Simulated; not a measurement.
Species: Fr2+. Configuration: [Hg] 6p4.75 7p0.25 (fractional occupations, a model configuration).

Calculated with a radial shooting solver on a logarithmic mesh with Libxc functionals: Dirac Kohn-Sham, LDA (Slater exchange, Perdew-Wang correlation), spin-unpolarised, spherical densities, point nucleus; open shells are shared between the two j in proportion to 2j + 1.

Energy parts (eV):
| part | energy |
|---|---|
| total | -661644.61 |
| kinetic | 789270.66 |
| electron-nucleus | -1688891.64 |
| Hartree | 249397.90 |
| exchange-correlation | -11421.55 |

Orbitals (lengths in bohr, moments of r in powers of bohr):
| orbital | occ. | eigenvalue (eV) | <1/r> | small-component weight |
|---|---|---|---|---|
| 1s1/2 | 2 | -101152.7 | 111.6 | 1.12e-01 |
| 2s1/2 | 2 | -18501.56 | 27.87 | 2.61e-02 |
| 2p1/2 | 2 | -17809.47 | 27.78 | 2.62e-02 |
| 2p3/2 | 4 | -14902.25 | 21.36 | 2.26e-02 |
| 3s1/2 | 2 | -4575.772 | 10.18 | 8.87e-03 |
| 3p1/2 | 2 | -4261.839 | 10.09 | 8.82e-03 |
| 3p3/2 | 4 | -3602.256 | 8.394 | 7.77e-03 |
| 3d3/2 | 4 | -3094.508 | 8.299 | 7.67e-03 |
| 3d5/2 | 6 | -2957.018 | 7.939 | 7.40e-03 |
| 4s1/2 | 2 | -1119.361 | 4.350 | 3.14e-03 |
| 4p1/2 | 2 | -980.6457 | 4.239 | 3.05e-03 |
| 4p3/2 | 4 | -813.5181 | 3.652 | 2.63e-03 |
| 4d3/2 | 4 | -589.5610 | 3.466 | 2.43e-03 |
| 4d5/2 | 6 | -558.4745 | 3.340 | 2.33e-03 |
| 4f5/2 | 6 | -265.3624 | 3.044 | 1.98e-03 |
| 4f7/2 | 8 | -257.7377 | 2.996 | 1.94e-03 |
| 5s1/2 | 2 | -238.6056 | 1.880 | 9.39e-04 |
| 5p1/2 | 2 | -187.5487 | 1.764 | 8.49e-04 |
| 5p3/2 | 4 | -151.4424 | 1.548 | 7.14e-04 |
| 5d3/2 | 4 | -77.8903 | 1.304 | 5.27e-04 |
| 5d5/2 | 6 | -72.8763 | 1.257 | 4.98e-04 |
| 6s1/2 | 2 | -45.1926 | 0.7592 | 2.03e-04 |
| 6p1/2 | 1.58333 | -31.9058 | 0.6598 | 1.55e-04 |
| 6p3/2 | 3.16667 | -26.6839 | 0.5800 | 1.24e-04 |
| 7p1/2 | 0.0833333 | -9.8550 | 0.2666 | 3.13e-05 |
| 7p3/2 | 0.166667 | -8.9322 | 0.2433 | 2.70e-05 |

The highest occupied level is 7p3/2 at -8.932 eV. The density falls to 0.001 e/bohr^3 at r = 4.07 bohr. Summed over all electrons, <r^2> = 62.36 bohr^2, which gives a Langevin (diamagnetic) susceptibility term of -49.4 x 10^-6 cm^3/mol.

Run time: the run behind this needed 0.27 s of wall time on one thread (processor not recorded).
